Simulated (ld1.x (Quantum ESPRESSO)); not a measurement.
neon: PAW pseudisation with PBE, non-relativistic reference atom.

* Element: neon (Ne)
* Generator: ld1.x (Quantum ESPRESSO) 7.5
* Type: PAW
* Functional: PBE
* Relativity: non-relativistic
* Frozen core: [He]
* Valence charge: 8
* Reference configuration: 2s2 2p5.75 (charge +0.25)
* Partial waves: 2s (bound): rcut 0.74, rcutus 0.86 bohr; 2s channel at -0.25 Ry: rcut 0.74, rcutus 0.86 bohr; 2p (bound): rcut 1.62, rcutus 2.08 bohr; 2p channel at -0.85 Ry: rcut 1.62, rcutus 2.08 bohr; 3d channel at 0.05 Ry: rcut 1.84, rcutus 2.08 bohr; 3d channel at 1.6 Ry: rcut 1.84, rcutus 2.08 bohr
* Local potential: all-electron potential smoothed inside 0.80 bohr (lloc = -1)
* Core correction: Bessel-smoothed model core inside 0.65 bohr
* Augmentation charge: PSQ, inside the norm-conserving radii

Q: Is the overlap operator S = 1 + Σ q|β⟩⟨β| positive definite (Bessel basis up to 400 Ry)?

A: No: its lowest eigenvalue is -0.072, in the p channel, so the generalised eigenproblem breaks down once the basis is large enough.

Its largest configuration-test error is -70 meV (2s2 2p5). 3 of 7 tests not solved or not reliable. Not counted: 2s2 2p4 (solver errors, printed error -461 eV); 2s2 2p2 (solver errors, printed error -63.6 eV); 2s2 2p3 (solver errors, printed error +2.8 eV).

The ghost test of this file was not conclusive. Its overlap operator is not positive definite in a basis up to 400 Ry (lowest eigenvalue p -0.07), so the file is unfit for use: the generalised eigenproblem breaks down once the basis is large enough, and its test numbers describe a broken file.

Timing: the calculation behind this took 1.1 s of wall time on one thread (processor not recorded).
